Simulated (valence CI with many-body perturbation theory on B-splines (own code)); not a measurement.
Cm¹³⁺: calculated level list

Calculated by configuration interaction combined with many-body perturbation theory (CI+MBPT): five valence electrons over a frozen Dirac-Fock core [Xe] 4f14 5d10, a basis of 7 s, 7 p, 7 d, 7 f, 4 g, 2 h functions for each j, with the one-electron correlation potential Σ1, the two-electron term Σ2, the three-electron term Σ3, Breit, model QED; selected CI, second order for the rest, scaled by the run's own slope (own B-spline code, finite nucleus).

No measured levels were compared; by estimate terms of the open shell hold to a few per cent of their energy, and close levels can change places; configurations with another count of f electrons can be misplaced by thousands of cm⁻¹. Core correlation moves these levels by up to 31000 cm⁻¹, and in measured spectra 5 to 20 % of such shifts remained as error; rates that hang on mixing are uncertain with them. Among the levels kept, up to 910 cm⁻¹ of a level comes from second order outside the variational space, and about a tenth of that is noise between levels of different J, which matters for small intervals. Only levels of the ground parity were solved; by the run's estimate the other parity begins above the list, which can be wrong where configurations are misplaced.

Levels 1 to 45 of 51, with energies above the lowest level, (5f5/2 6s^2 6p1/2^2) J=5/2. "Leading %" is the weight of the configuration and term that name the level; weights of strongly mixed levels are sums over their largest components and can fall short. In the jj column 3d3/2^4 stands for four electrons in 3d with j = 3/2. Lifetimes count E1, E2, E3, M1 and M2 decay at the calculated energies, and are blank where another channel may lead or the interval is too uncertain; long ones can be off by a factor of two.

```tsv
No.	Configuration	Term	J	E (cm⁻¹)	Leading %	g	Lifetime	Leading jj
1	5f.6s2.6p2	2F°	5/2	0.0	37	0.849		5f5/2 6s^2 6p1/2^2 (97 %)
2	5f.6s2.6p2	2F°	7/2	19524	32	1.145	10.6 ms	5f7/2 6s^2 6p1/2^2 (96 %)
3	5f2.6s2.6p	4I°	9/2	67780	57	0.818	267 ms	5f5/2^2 6s^2 6p1/2 (97 %)
4	5f2.6s2.6p	4G°	5/2	79901	60	0.709	14.8 ms	5f5/2^2 6s^2 6p1/2 (89 %)
5	5f2.6s2.6p	4H°	7/2	81123	41	0.824	5.90 ms	5f5/2^2 6s^2 6p1/2 (90 %)
6	5f2.6s2.6p	2D°	3/2	81854	26	0.905	15.2 ms	5f5/2^2 6s^2 6p1/2 (71 %)
7	5f2.6s2.6p	4I°	11/2	87827	53	1.001	5.40 ms	5f5/2 5f7/2 6s^2 6p1/2 (98 %)
8	5f2.6s2.6p	4H°	9/2	88554	26	1.034	24.8 ms	5f5/2 5f7/2 6s^2 6p1/2 (98 %)
9	5f2.6s2.6p	4G°	7/2	90519	40	1.040	3.80 ms	5f5/2 5f7/2 6s^2 6p1/2 (95 %)
10	6s2.6p3	2P°	3/2	91865	28	1.162	6.79 ms	6s^2 6p1/2^2 6p3/2 (60 %)
11	5f2.6s2.6p	4F°	5/2	93057	33	1.134	7.05 ms	5f5/2 5f7/2 6s^2 6p1/2 (94 %)
12	5f2.6s2.6p	4G°	9/2	97113	26	1.066	7.68 ms	5f5/2 5f7/2 6s^2 6p1/2 (94 %)
13	5f2.6s2.6p	2F°	7/2	101950	36	1.119	3.79 ms	5f5/2 5f7/2 6s^2 6p1/2 (93 %)
14	5f2.6s2.6p	4G°	11/2	102080	52	1.187	15.5 ms	5f7/2^2 6s^2 6p1/2 (61 %)
15	5f2.6s2.6p	2I°	13/2	102110	37	1.093	18.2 ms	5f5/2 5f7/2 6s^2 6p1/2 (63 %)
16	5f2.6s2.6p	4D°	1/2	105440	47	0.740	5.40 ms	5f5/2^2 6s^2 6p1/2 (84 %)
17	5f2.6s2.6p	4D°	3/2	107000	26	1.245	3.15 ms	5f5/2 5f7/2 6s^2 6p1/2 (70 %)
18	5f2.6s2.6p	4P°	1/2	109480	42	1.656	146 ms	5f5/2 5f7/2 6s^2 6p1/2 (98 %)
19	5f2.6s2.6p	2F°	5/2	110190	32	1.075	1.83 ms	5f5/2 5f7/2 6s^2 6p1/2 (86 %)
20	5f2.6s2.6p	4D°	7/2	111190	32	1.201	2.02 ms	5f7/2^2 6s^2 6p1/2 (97 %)
21	5f2.6s2.6p	2H°	9/2	114450	32	1.073	3.08 ms	5f7/2^2 6s^2 6p1/2 (95 %)
22	5f2.6s2.6p	4D°	3/2	117520	39	1.275	2.47 ms	5f5/2 5f7/2 6s^2 6p1/2 (81 %)
23	5f2.6s2.6p	2H°	11/2	118230	48	1.026		5f5/2 5f7/2 6s^2 6p1/2 (59 %)
24	5f2.6s2.6p	2K°	13/2	118940	47	1.022	4.59 ms	5f7/2^2 6s^2 6p1/2 (62 %)
25	5f2.6s2.6p	2P°	3/2	125840	28	1.458	3.21 ms	5f7/2^2 6s^2 6p1/2 (88 %)
26	5f2.6s2.6p	2D°	5/2	126770	31	1.140	2.85 ms	5f7/2^2 6s^2 6p1/2 (89 %)
27	5f.6s2.6p2	4G°	5/2	150750	44	0.928	23.3 μs	5f5/2 6s^2 6p1/2 6p3/2 (95 %)
28	5f.6s2.6p2	4G°	7/2	153010	46	0.945	40.8 μs	5f5/2 6s^2 6p1/2 6p3/2 (92 %)
29	5f2.6s2.6p	2P°	1/2	154180	77	0.654		5f7/2^2 6s^2 6p1/2 (75 %)
30	5f.6s2.6p2	4F°	3/2	157910	60	0.638	22.1 μs	5f5/2 6s^2 6p1/2 6p3/2 (96 %)
31	5f3.6s2	4I°	9/2	161610	53	0.854	422 μs	5f5/2^3 6s^2 (65 %)
32	5f.6s2.6p2	4D°	7/2	164790	34	1.160	31.6 μs	5f5/2 6s^2 6p1/2 6p3/2 (56 %)
33	5f.6s2.6p2	4G°	9/2	165080	29	0.963	127 μs	5f5/2 6s^2 6p1/2 6p3/2 (53 %)
34	5f.6s2.6p2	2F°	5/2	165700	50	0.967	113 μs	5f5/2 6s^2 6p1/2 6p3/2 (88 %)
35	5f.6s2.6p2	2D°	3/2	168300	35	0.866	165 μs	5f5/2 6s^2 6p1/2 6p3/2 (68 %)
36	5f.6s2.6p2	4F°	9/2	172020	46	1.225	25.5 μs	5f7/2 6s^2 6p1/2 6p3/2 (89 %)
37	5f3.6s2	4I°	11/2	173180	89	0.979		5f5/2^2 5f7/2 6s^2 (92 %)
38	5f.6s2.6p2	2D°	5/2	174220	42	1.231	37.7 μs	5f7/2 6s^2 6p1/2 6p3/2 (90 %)
39	5f.6s2.6p2	2P°	1/2	174660	48	0.382	95.2 μs	5f5/2 6s^2 6p1/2 6p3/2 (86 %)
40	5f.6s2.6p2	2G°	7/2	176090	40	1.090	27.3 μs	5f7/2 6s^2 6p1/2 6p3/2 (66 %)
41	5f.6s2.6p2	2H°	11/2	180580	46	1.148	171 μs	5f7/2 6s^2 6p1/2 6p3/2 (78 %)
42	5f.6s2.6p2	2F°	7/2	181540	65	1.126	88.7 μs	5f7/2 6s^2 6p1/2 6p3/2 (79 %)
43	5f3.6s2	4I°	13/2	182360	88	1.090		5f5/2 5f7/2^2 6s^2 (56 %)
44	5f3.6s2	4F°	3/2	182730	61	0.567	253 μs	5f5/2^3 6s^2 (44 %)
45	5f.6s2.6p2	2G°	9/2	183950	59	1.075	125 μs	5f7/2 6s^2 6p1/2 6p3/2 (78 %)
```

Where two levels of one J and parity lie close, their mixing, g and order are uncertain.

The ionisation energy to 6s2.6p2 3P_0 of the next ion comes out as 223.73 eV (NIST: 235 ± 12 eV (theoretical)). All 51 levels together are meant to be complete up to 192010 cm⁻¹.

Timing: the run behind this needed 14 min of wall time on one thread of Intel Xeon at 2.3 GHz. The host was shared, so the time is rough.
